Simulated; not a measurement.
Reactions of C2H7NZn, SMILES `NC[CH2][ZnH]`.

Computed with an electronic-structure code on PBE0-D4/def2-TZVP structures; ΔE is electronic, products minus reactants. CCSD(T)/CBS adds triple-zeta CCSD(T) − MP2 to the extrapolated MP2 energy (def2 sets, frozen cores). This one scheme is used for every species. Functionals use def2-TZVPP. Scalar relativity is left out up to krypton. Each species was taken in one conformer, which may not be the lowest. Close contacts that the SMILES don't draw, and that count in the energies: Zn···N 2.48 Å in `NC[CH2][ZnH]`.

```
                                                       reaction  CCSD/CBS(def2) (kJ/mol)  PBE-D4 (kJ/mol)  CCSD(T)/CBS(def2) (kJ/mol)
                                `NC[CH2][ZnH]` → `C[N](C)[ZnH]`                       12               10                          13
          `NC[CH2][ZnH]` + `O[SiH3]` → `[SiH3][O][ZnH]` + `CCN`                      -94              -78                         -90
`NC[CH2][ZnH]` + `N[SiH2][AlH2]` → `[AlH2][SiH2][ZnH]` + `NCCN`                       57               41                          58
                      `NC[CH2][ZnH]` + H–F → `[F][ZnH]` + `CCN`                     -104              -96                         -98
      `NC[CH2][ZnH]` + `O[SiH3]` → `O[SiH2][CH2][ZnH]` + CH₃NH₂                      -61              -59                         -60
        `NC[CH2][ZnH]` + `O[SiH2]F` → `F[SiH2][O][ZnH]` + `CCN`                     -101              -84                         -96
                 `NC[CH2][ZnH]` + HCl → `Cl[CH2][ZnH]` + CH₃NH₂                       40               38                          42
             `NC[CH2][ZnH]` + `C#CBN` → `C#C[BH][ZnH]` + `NCCN`                      219              213                         221
                `NC[CH2][ZnH]` + `NBO` → `NBOCN` + `[CH3][ZnH]`                       33               31                          35
                      `NC[CH2][ZnH]` + H₂ → `C[CH2][ZnH]` + NH₃                      -78              -70                         -73
```

Largest T1 diagnostic: 0.018, for `[F][ZnH]`.

Wall times of runs on species here (2 to 12 atoms): PBE-D4/def2-TZVPP single point (24 runs), 0.1 to 3.6 s each; PBE0-D4/def2-TZVPP single point (24 runs), 0.05 to 4.4 s each; PBE0-D4/def2-TZVP relaxation (24 runs), 0.15 to 88 s each; CCSD(T)/def2-TZVPP single point (13 runs), 0.1 s to 2.3 min each; PBE0-D4/def2-TZVP vibrational analysis (23 runs), 0.15 s to 2.6 min each. They ran on 2 to 4 threads of various AMD EPYC and Arm Neoverse processors (where recorded). Some hosts were shared with other jobs. The program was a development build.
